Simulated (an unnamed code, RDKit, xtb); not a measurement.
Molecule: ammonia borane, sum formula BNH$_{6}$ (charge 0, singlet). SMILES: [BH3-][NH3+]

Atoms: B1, N2, H3, H4, H5, H6, H7, H8. Bonds: B1-N2, B1-H3, B1-H4, B1-H5, N2-H6, N2-H7, N2-H8.

Optimised bond lengths (Å) and angles (degrees) at several levels: UFF with RDKit; GFN1-xTB with xtb; GFN2-xTB with xtb; HF/def2-TZVP with the unnamed code; PBE/def2-TZVP with the unnamed code; PBE0/def2-TZVP with the unnamed code; MP2/def2-TZVP with the unnamed code.

```json
[
 {"coordinate": "B1-N2", "UFF": "1.533", "GFN1-xTB": "1.649", "GFN2-xTB": "1.659", "HF/def2-TZVP": "1.675", "PBE/def2-TZVP": "1.649", "PBE0/def2-TZVP": "1.639", "MP2/def2-TZVP": "1.651"},
 {"coordinate": "B1-H3", "UFF": "1.192", "GFN1-xTB": "1.201", "GFN2-xTB": "1.191", "HF/def2-TZVP": "1.210", "PBE/def2-TZVP": "1.218", "PBE0/def2-TZVP": "1.212", "MP2/def2-TZVP": "1.208"},
 {"coordinate": "N2-H6", "UFF": "1.045", "GFN1-xTB": "1.008", "GFN2-xTB": "1.013", "HF/def2-TZVP": "1.001", "PBE/def2-TZVP": "1.024", "PBE0/def2-TZVP": "1.015", "MP2/def2-TZVP": "1.016"},
 {"coordinate": "N2-B1-H3", "UFF": "109.8", "GFN1-xTB": "104.6", "GFN2-xTB": "105.6", "HF/def2-TZVP": "104.7", "PBE/def2-TZVP": "105.2", "PBE0/def2-TZVP": "105.3", "MP2/def2-TZVP": "104.9"},
 {"coordinate": "H3-B1-H4", "UFF": "109.2", "GFN1-xTB": "113.9", "GFN2-xTB": "113.1", "HF/def2-TZVP": "113.8", "PBE/def2-TZVP": "113.4", "PBE0/def2-TZVP": "113.3", "MP2/def2-TZVP": "113.6"}
]
```
